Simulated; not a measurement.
The aim was a calculation of C2H5Zn, charge +1, singlet, geometry from GFN2-xTB (such geometries of metal compounds can be far from the true shape) with WB97X/def2-SVP.

The input:
Input:
```yaml
crystal:
  periodic: [true, true, true]
  atoms:
    - {symbol: Zn, position_ang: [0.46864232, 0.63662899, 0.48446343]}
    - {symbol: C, position_ang: [-0.10118583, -1.11843031, -0.52962350]}
    - {symbol: C, position_ang: [-1.45665620, -1.02940370, -1.09449183]}
    - {symbol: H, position_ang: [0.01488547, -1.83643182, 0.28554318]}
    - {symbol: H, position_ang: [0.70524722, -1.16456079, -1.26517305]}
    - {symbol: H, position_ang: [-1.56369943, -0.27489174, -1.87482370]}
    - {symbol: H, position_ang: [-2.24442643, -0.93738608, -0.34574940]}
    - {symbol: H, position_ang: [-1.62422436, -1.99859522, -1.58900806]}
basis:
  gaussian:
    orbitals: def2-SVP
hamiltonian:
  xc: {name: wB97X}
total_charge: 1
```

What the program printed (banner, timings and long lists left out):

```
Error: YAML parse error: error: line 2 column 3: crystal: missing field `lattice` (a structure is typed as `lattice` and `atoms`, a molecule's as `atoms` in Å alone, or read from a run's directory, `checkpoint`)
 --> <input>:2:3
  |
1 | crystal:
2 |   periodic: [true, true, true]
  |   ^ crystal: missing field `lattice` (a structure is typed as `lattice` and `atoms`, a molecule's as `atoms` in Å alone, or read from a run's directory, `checkpoint`)
3 |   atoms:
4 |     - {symbol: Zn, position_ang: [0.46864232, 0.63662899, 0.4844634…
  |
```

Q: Diagnose this run.

A: periodic was left true beside a Gaussian basis. The program stops before any SCF cycle: `Error: YAML parse error: error: line 2 column 3: crystal: missing field 'lattice' (a structure is typed as 'lattice' and 'atoms', a molecule's as 'atoms' in Å alone, or read from a run's directory, 'checkpoint')`. Mend: periodic: [false, false, false].
```diff
 crystal:
-  periodic: [true, true, true]
+  periodic: [false, false, false]
   atoms:
```
The mended run converges to -1858.01086 Eh.
